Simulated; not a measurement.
Consider the formal exchange of groups at the Se–B bond: `C[Se]B(C)F` + `OC(O)O` → `C[Se]C(O)O` + `CB(O)F`.

Computed with an electronic-structure code on PBE0-D4/def2-TZVP structures; ΔE is electronic, products minus reactants. CCSD(T)/CBS adds triple-zeta CCSD(T) − MP2 to the extrapolated MP2 energy (def2 sets, frozen cores). For Se outer-core shells are correlated without core-valence functions, which leaves a few kJ/mol of doubt a bond. Scalar relativity is left out up to krypton. One conformer a species, not always the lowest.

`C[Se]B(C)F`:

```xyz
11

C    -0.084   -1.380    1.261
Se   -1.022   -1.442   -0.448
B    -0.508    0.265   -1.214
C     0.419    1.341   -0.573
F    -1.017    0.496   -2.425
H    -0.300   -2.321    1.765
H    -0.452   -0.554    1.865
H     0.988   -1.293    1.102
H     0.703    1.147    0.461
H     1.336    1.420   -1.168
H    -0.064    2.322   -0.626
```

`OC(O)O`:

Z-matrix (Å, degrees):
```
C
O 1 1.384
O 1 1.401 2 106.2
O 1 1.375 2 109.5 3 -122.4
H 1 1.099 2 112.0 3 120.8
H 2 0.962 1 107.5 3 -30.2
H 3 0.962 1 108.1 2 178.5
H 4 0.965 1 106.9 2 49.0
```

`C[Se]C(O)O`:

Cartesian coordinates in Å:
```
C 1.223 -1.452 0.168
Se -0.314 -0.781 1.144
C -0.917 0.582 -0.144
O 0.211 1.239 -0.625
O -1.813 1.428 0.487
H 1.697 -2.191 0.813
H 0.908 -1.931 -0.758
H 1.912 -0.637 -0.036
H -1.478 0.098 -0.948
H -0.071 1.821 -1.340
H -1.357 1.825 1.240
```

`CB(O)F`:

Z-matrix (Å, degrees):
```
C
B 1 1.558
H 1 1.094 2 110.3
H 1 1.090 2 112.6 3 121.6
H 1 1.094 2 110.2 3 -116.8
O 2 1.353 1 122.1 3 -121.7
F 2 1.343 1 119.9 3 58.3
H 6 0.962 2 112.8 1 -180.0
```

| level | ΔE (kJ/mol) |
| --- | --- |
| CCSD(T)/def2-TZVPP | -68.4 |
| HF/CBS(def2) | -66.5 |

(1) What does CCSD(T)/CBS give? (Best estimate.)

(2) What do rigid-rotor, harmonic-oscillator terms from PBE0-D4/def2-TZVP frequencies (298.15 K, 1 bar) make of the CCSD(T)/CBS value? (An estimate is asked.)

Largest T1 diagnostic among the species: 0.012.

Answers

(1) Computed: -69.5 kJ/mol. The listed levels differ from it by 1.1, 3.0 kJ/mol.

(2) The calculation gave: ΔZPE = +0.3 kJ/mol, ΔH = -69.9 kJ/mol, ΔS = -8 J/(mol·K), ΔG = -67.5 kJ/mol. Modes under 50 cm⁻¹ make the entropy rough.

Leaving LDA and LC-ωPBE aside and taking each functional with its dispersion term where it has one, the values, not all of them listed here, spread over 11.5 kJ/mol, from BLYP-D4 to PBE0-D4. At CCSD(T), def2-SVP lies +4.5 kJ/mol from the extrapolated value and def2-TZVPP +1.1 kJ/mol.

CCSD(T)/CBS has its own doubt, a few kJ/mol and more with outer-core shells, so smaller differences from it don't rank the levels.

Wall times of runs on species here (8 to 11 atoms): LC-wPBE/def2-TZVPP single point (2 runs), 1.2 to 1.7 s each; BLYP-D4/def2-TZVPP single point (4 runs), 0.9 to 3.9 s each; PBE0-D4/def2-TZVPP single point (4 runs), 1.9 to 6 s each; PBE0-D4/def2-TZVP relaxation (4 runs), 13 to 47 s each; PBE0-D4/def2-TZVP vibrational analysis (4 runs), 61 s to 5.4 min each; CCSD(T)/def2-TZVPP single point (4 runs), 45 s to 8.1 min each. They ran on 2 to 4 threads of Arm Neoverse V1 or Arm Neoverse V2 (where recorded). Some hosts were shared, and the program was a development build.
